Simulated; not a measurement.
Species: Hf. Configuration: [Xe] 4f14 5d2 6s2.

Method: Dirac Kohn-Sham, PBE, spin-unpolarised, spherical densities, point nucleus; open shells fill j = l - 1/2 first; computed with a radial shooting solver on a logarithmic mesh with Libxc functionals.

Energy parts (hartree):
| part | energy |
|---|---|
| total | -15097.7043 |
| kinetic | 16892.1334 |
| electron-nucleus | -37604.9340 |
| Hartree | 5924.7982 |
| exchange-correlation | -309.7019 |

Orbitals (lengths in bohr, moments of r in powers of bohr; r(max) is where P^2 peaks; r(90%) holds 90 % of the orbital's charge):
| orbital | occ. | eigenvalue (hartree) | r(max) | r(90%) | <r> |
|---|---|---|---|---|---|
| 1s1/2 | 2 | -2396.090 | 0.01190 | 0.0345 | 0.01898 |
| 2s1/2 | 2 | -409.4960 | 0.06824 | 0.125 | 0.07976 |
| 2p1/2 | 2 | -391.0597 | 0.05091 | 0.110 | 0.06612 |
| 2p3/2 | 4 | -347.2561 | 0.05754 | 0.120 | 0.07385 |
| 3s1/2 | 2 | -93.29138 | 0.1924 | 0.306 | 0.2081 |
| 3p1/2 | 2 | -85.12673 | 0.1804 | 0.298 | 0.1981 |
| 3p3/2 | 4 | -75.73933 | 0.1940 | 0.318 | 0.2125 |
| 3d3/2 | 4 | -61.93734 | 0.1524 | 0.290 | 0.1863 |
| 3d5/2 | 6 | -59.89027 | 0.1562 | 0.296 | 0.1908 |
| 4s1/2 | 2 | -18.78593 | 0.4378 | 0.673 | 0.4681 |
| 4p1/2 | 2 | -15.44211 | 0.4383 | 0.691 | 0.4746 |
| 4p3/2 | 4 | -13.29408 | 0.4673 | 0.738 | 0.5075 |
| 4d3/2 | 4 | -7.80340 | 0.4660 | 0.794 | 0.5285 |
| 4d5/2 | 6 | -7.41008 | 0.4752 | 0.811 | 0.5400 |
| 5s1/2 | 2 | -2.44700 | 1.016 | 1.64 | 1.136 |
| 5p1/2 | 2 | -1.50247 | 1.100 | 1.86 | 1.268 |
| 5p3/2 | 4 | -1.21752 | 1.187 | 2.03 | 1.378 |
| 4f5/2 | 6 | -0.64189 | 0.4520 | 1.14 | 0.6710 |
| 4f7/2 | 8 | -0.57783 | 0.4572 | 1.16 | 0.6839 |
| 6s1/2 | 2 | -0.18499 | 2.913 | 5.15 | 3.466 |
| 5d3/2 | 2 | -0.10361 | 1.663 | 4.10 | 2.463 |
| 5d5/2 | 0 | -0.08746 | 1.727 | 4.36 | 2.604 |

The highest occupied level is 5d3/2 at -2.819 eV. Summed over all electrons, <r^2> = 72.67 bohr^2, which gives a Langevin (diamagnetic) susceptibility term of -57.6 x 10^-6 cm^3/mol.

Run time: the calculation behind this took 0.22 s of wall time on one thread (processor not recorded).
